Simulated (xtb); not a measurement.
F6Zr, singlet, at a GFN2-xTB geometry of the parent state (such geometries of metal compounds can be far from the true shape) (a state made from the parent by changing its charge); GFN2-xTB (xtb).

Here is a job for xtb.
```
$ xtb mol.xyz --gfn 2 --chrg 0 --uhf 0 --json

# file mol.xyz
7

Zr     0.00000000    -0.00000000    -0.00000000
F      1.22184299    -0.51618369    -1.47939569
F     -1.22184299     0.51618369     1.47939569
F     -1.23887202     0.83032195    -1.31290482
F     -0.95929835    -1.72976223    -0.18875067
F      0.95929835     1.72976223     0.18875067
F      1.23887202    -0.83032195     1.31290482
```

The log (banner, timings and long lists left out):

```
   ID    Z sym.   atoms
    1   40 Zr     1
    2    9 F      2-7

           -------------------------------------------------
          |                Calculation Setup                |
           -------------------------------------------------

           -------------------------------------------------
          |                 G F N 2 - x T B                 |
           -------------------------------------------------

          ...................................................
          :                      SETUP                      :
          :.................................................:
          :  # basis functions                  34          :
          :  # atomic orbitals                  33          :
          :  # shells                           15          :
          :  # electrons                        46          :
          :  max. iterations                   250          :
          :  Hamiltonian                  GFN2-xTB          :
          :  restarted?                      false          :
          :  GBSA solvation                  false          :
          :  PC potential                    false          :
          :  electronic temp.          300.0000000     K    :
          :  accuracy                    1.0000000          :
          :  -> integral cutoff          0.2500000E+02      :
          :  -> integral neglect         0.1000000E-07      :
          :  -> SCF convergence          0.1000000E-05 Eh   :
          :  -> wf. convergence          0.1000000E-03 e    :
          :  Broyden damping             0.4000000          :
          :  net charge                          0          :
          :  unpaired electrons                  0          :
          ...................................................

 iter      E             dE          RMSdq      gap      omega  full diag
   1    -30.3523987 -0.303524E+02  0.629E+00    0.00       0.0  T
   2    -30.4048252 -0.524264E-01  0.383E+00    0.00       1.0  T
   3    -30.4057058 -0.880579E-03  0.112E+00    0.00       1.0  T
   4    -30.4058951 -0.189304E-03  0.690E-02    0.00       1.0  T
   5    -30.4040674  0.182766E-02  0.427E-01    0.01       1.0  T
   6    -30.4059133 -0.184592E-02  0.399E-02    0.00       1.0  T
   7    -30.4057422  0.171158E-03  0.135E-01    0.00       1.0  T
   8    -30.4059253 -0.183075E-03  0.422E-03    0.00       9.0  T
   9    -30.4059254 -0.103065E-06  0.828E-04    0.00      45.7  T
  10    -30.4059249  0.481829E-06  0.602E-03    0.00       6.3  T
  11    -30.4059254 -0.484435E-06  0.352E-04    0.00     107.4  T

   *** convergence criteria satisfied after 11 iterations ***

         :::::::::::::::::::::::::::::::::::::::::::::::::::::
         ::                     SUMMARY                     ::
         :::::::::::::::::::::::::::::::::::::::::::::::::::::
         :: total energy             -30.382097964738 Eh    ::
         :: gradient norm              0.020044448412 Eh/a0 ::
         :: HOMO-LUMO gap              0.000001917583 eV    ::
         ::.................................................::
         :: SCC energy               -30.405923065098 Eh    ::
         :: -> isotropic ES            0.071570527611 Eh    ::
         :: -> anisotropic ES         -0.002019863270 Eh    ::
         :: -> anisotropic XC         -0.000970777080 Eh    ::
         :: -> dispersion             -0.002975492108 Eh    ::
         :: repulsion energy           0.023825100360 Eh    ::
         :: add. restraining           0.000000000000 Eh    ::
         :: total charge               0.000000000277 e     ::
         :::::::::::::::::::::::::::::::::::::::::::::::::::::

           -------------------------------------------------
          |                Property Printout                |
           -------------------------------------------------

    * Orbital Energies and Occupations

         #    Occupation            Energy/Eh            Energy/eV
      -------------------------------------------------------------
         1        2.0000           -0.9582076             -26.0742
       ...           ...                  ...                  ...
        11        1.9989           -0.5618681             -15.2892
        12        1.9989           -0.5618679             -15.2892
        13        1.9975           -0.5610973             -15.2682
        14        1.9975           -0.5610972             -15.2682
        15        1.9975           -0.5610972             -15.2682
        16        1.9722           -0.5587936             -15.2055
        17        1.9722           -0.5587935             -15.2055
        18        1.9722           -0.5587932             -15.2055
        19        1.8879           -0.5574267             -15.1684
        20        1.8879           -0.5574266             -15.1683
        21        1.8879           -0.5574265             -15.1683
        22        1.4764           -0.5557285             -15.1221
        23        1.4764           -0.5557284             -15.1221 (HOMO)
        24        1.4764           -0.5557283             -15.1221 (LUMO)
        25                         -0.3281498              -8.9294
        26                         -0.3281498              -8.9294
        27                         -0.3281498              -8.9294
        28                         -0.2041905              -5.5563
        29                         -0.2041905              -5.5563
        30                          0.3998833              10.8814
        31                          0.5573491              15.1662
        32                          0.5573491              15.1662
        33                          0.5573492              15.1662
      -------------------------------------------------------------
                  HL-Gap            0.0000001 Eh            0.0000 eV
             Fermi-level           -0.5547435 Eh          -15.0953 eV

     #   Z          covCN         q      C6AA      α(0)
     1  40 Zr       3.838     1.579    92.771    23.177
     2   9 F        0.640    -0.263    11.938     4.077
     3   9 F        0.640    -0.263    11.938     4.077
     4   9 F        0.640    -0.263    11.938     4.077
     5   9 F        0.640    -0.263    11.938     4.077
     6   9 F        0.640    -0.263    11.938     4.077
     7   9 F        0.640    -0.263    11.938     4.077

 Mol. C6AA /au·bohr⁶  :        834.995742
 Mol. C8AA /au·bohr⁸  :      39379.374222
 Mol. α(0) /au        :         47.641198

Wiberg/Mayer (AO) data.
largest (>0.10) Wiberg bond orders for each atom

 ---------------------------------------------------------------------------
     #   Z sym  total        # sym  WBO       # sym  WBO       # sym  WBO
 ---------------------------------------------------------------------------
     1  40 Zr   3.640 --     3 F    0.607     2 F    0.607     5 F    0.607
                             6 F    0.607     7 F    0.607     4 F    0.607
     2   9 F    0.784 --     1 Zr   0.607
     3   9 F    0.784 --     1 Zr   0.607
     4   9 F    0.784 --     1 Zr   0.607
     5   9 F    0.784 --     1 Zr   0.607
     6   9 F    0.784 --     1 Zr   0.607
     7   9 F    0.784 --     1 Zr   0.607
 ---------------------------------------------------------------------------

Topologies differ in total number of bonds
Writing topology from bond orders to xtbtopo.mol

molecular dipole:
                 x           y           z       tot (Debye)
 q only:       -0.000       0.000       0.000
   full:       -0.000       0.000       0.000       0.000
molecular quadrupole (traceless):
                xx          xy          yy          xz          yz          zz
 q only:        0.000      -0.000      -0.000       0.000      -0.000       0.000
  q+dip:        0.000      -0.000      -0.000       0.000      -0.000       0.000
   full:       -0.000       0.000       0.000      -0.000       0.000       0.000

           -------------------------------------------------
          | TOTAL ENERGY              -30.382097964738 Eh   |
          | GRADIENT NORM               0.020044448412 Eh/α |
          | HOMO-LUMO GAP               0.000001917583 eV   |
           -------------------------------------------------

normal termination of xtb
```
